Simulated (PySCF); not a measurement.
Compound: C6H16GeSi.
Geometry (PBE0-D3(BJ)/def2-SVP, Å), atoms numbered from 1 in this order:
```
atom  x, y, z in Å
Ge1    3.1205   -0.1809   -1.1959
C2     2.4105   -1.5769   -0.0218
Si3    1.2086   -0.9651    1.2931
C4    -0.1970    0.0296    0.5249
C5    -1.2862    0.4913    1.4998
C6    -2.4487    0.9256    0.5929
C7    -2.2820    0.1230   -0.7185
C8    -1.0119   -0.7249   -0.5334
H9     4.1690   -0.7670   -2.1621
H10    3.7808    0.9337   -0.3607
H11    1.9831    0.4422   -2.0292
H12    3.2612   -2.0794    0.4672
H13    1.9112   -2.3306   -0.6532
H14    1.9516   -0.1212    2.2840
H15    0.6231   -2.1343    2.0298
H16    0.2472    0.9260    0.0495
H17   -0.9497    1.2883    2.1804
H18   -1.5978   -0.3589    2.1321
H19   -3.4261    0.7577    1.0697
H20   -2.3826    2.0058    0.3896
H21   -2.1583    0.8063   -1.5728
H22   -3.1593   -0.5017   -0.9445
H23   -0.4617   -0.8811   -1.4742
H24   -1.2787   -1.7252   -0.1478
```

Method: PySCF, PBE0-D3(BJ)/def2-SVP geometry optimisation, gas phase.

Masses are those of the commonest isotopes; rigid-rotor values at the optimised geometry. The values belong to one conformer with, in the numbering `[GeH3:1][CH2:2][SiH2:3][CH:4]1[CH2:5][CH2:6][CH2:7][CH2:8]1`, Ge1–C2–Si3–C4 54°, C2–Si3–C4–C5 176°, Si3–C4–C5–C6 -165°, C4–C5–C6–C7 26°, C5–C6–C7–C8 -1°, C6–C7–C8–C4 -24°.

(1) Give the principal moments of inertia and the rotational constants in MHz.

(2) Classify the top.

(3) Is it planar, by Δ = Ic − Ia − Ib?

(4) Give the other two planar moments, Paa and Pbb, and the rms extents of the mass along the axes.

(5) List the rotational levels J(Ka,Kc) to J = 4 (K).

(6) Which types of transition are allowed, and where do some lines up to J = 2 fall?

## Answers

(1) Ia = 235.29, Ib = 1003.23, Ic = 1113.93 u·Å²; 505379 MHz·u·Å²/I gives A = 2148, B = 503.8, C = 453.7 MHz.

(2) A near-prolate asymmetric top. Ray's parameter κ = (2B − A − C)/(A − C) = -0.941; −1 is the prolate and +1 the oblate limit.

(3) Not planar: Δ = Ic − Ia − Ib = -124.58 u·Å². For a rigid frame Δ = −2 Σ m c², so Σ m c² = 62.29 u·Å² lies off the ab plane: 23.73 from hydrogen and 38.56 from heavier atoms. The atom farthest from that plane is 1.86 Å away.

(4) Paa = Σ m a² = (Ib + Ic − Ia)/2 = 940.94 and Pbb = Σ m b² = (Ia + Ic − Ib)/2 = 173.00 u·Å². With the mass M = 190.02 u, the rms extents √(P/M) along a, b and c are 2.23, 0.95, 0.57 Å.

(5) Above 0(0,0), as E/k:
J = 1: 1(0,1) 0.046, 1(1,1) 0.125, 1(1,0) 0.127
J = 2: 2(0,2) 0.138, 2(1,2) 0.214, 2(1,1) 0.222, 2(2,1) 0.458, 2(2,0) 0.458
J = 3: 3(0,3) 0.275, 3(1,3) 0.349, 3(1,2) 0.363, 3(2,2) 0.596, 3(2,1) 0.596, 3(3,1) 0.997, 3(3,0) 0.997
J = 4: 4(0,4) 0.459, 4(1,4) 0.527, 4(1,3) 0.551, 4(2,3) 0.780, 4(2,2) 0.781, 4(3,2) 1.181, 4(3,1) 1.181, 4(4,1) 1.741, 4(4,0) 1.741
Those of J = 1 are B + C, A + C and A + B.

(6) The dipole components are |μa| = 0.27 D, |μb| = 0.32 D, |μc| = 0.47 D. The squared components, which scale the intensities, stand as 0.33 : 0.46 : 1.00 (a : b : c). Some lines, for components of 0.1 D or more:

| type | branch | J(Ka,Kc) | MHz | lower level (cm⁻¹) |
| --- | --- | --- | --- | --- |
| a | R | 1(0,1) ← 0(0,0) | 957 | 0.000 |
| c | Q | 2(1,2) ← 2(0,2) | 1595 | 0.096 |
| c | Q | 1(1,1) ← 1(0,1) | 1644 | 0.032 |
| b | Q | 1(1,0) ← 1(0,1) | 1694 | 0.032 |
| b | Q | 2(1,1) ← 2(0,2) | 1745 | 0.096 |
| a | R | 2(1,2) ← 1(1,1) | 1865 | 0.087 |
| a | R | 2(0,2) ← 1(0,1) | 1914 | 0.032 |
| a | R | 2(1,1) ← 1(1,0) | 1965 | 0.088 |
| b | R | 1(1,1) ← 0(0,0) | 2602 | 0.000 |
| c | R | 1(1,0) ← 0(0,0) | 2652 | 0.000 |
| b | R | 2(1,2) ← 1(0,1) | 3509 | 0.032 |
| c | R | 2(1,1) ← 1(0,1) | 3659 | 0.032 |
| c | Q | 2(2,1) ← 2(1,1) | 4933 | 0.154 |
| b | Q | 2(2,0) ← 2(1,1) | 4934 | 0.154 |
| b | Q | 2(2,1) ← 2(1,2) | 5083 | 0.149 |
| b | R | 2(2,1) ← 1(1,0) | 6897 | 0.088 |
| c | R | 2(2,0) ← 1(1,0) | 6899 | 0.088 |
| c | R | 2(2,1) ← 1(1,1) | 6948 | 0.087 |
| b | R | 2(2,0) ← 1(1,1) | 6949 | 0.087 |

PBE0-D3(BJ)/def2-SVP frequencies: not computed here. No vibrational averaging or centrifugal distortion is included, and the geometry carries the error of its method. A rigid rotor knows nothing of internal rotation, which can split or shift real lines.

Timing: the PBE0-D3(BJ)/def2-SVP geometry optimisation behind this (24 atoms in its input) needed 5.7 min of wall time on one thread (processor not recorded).
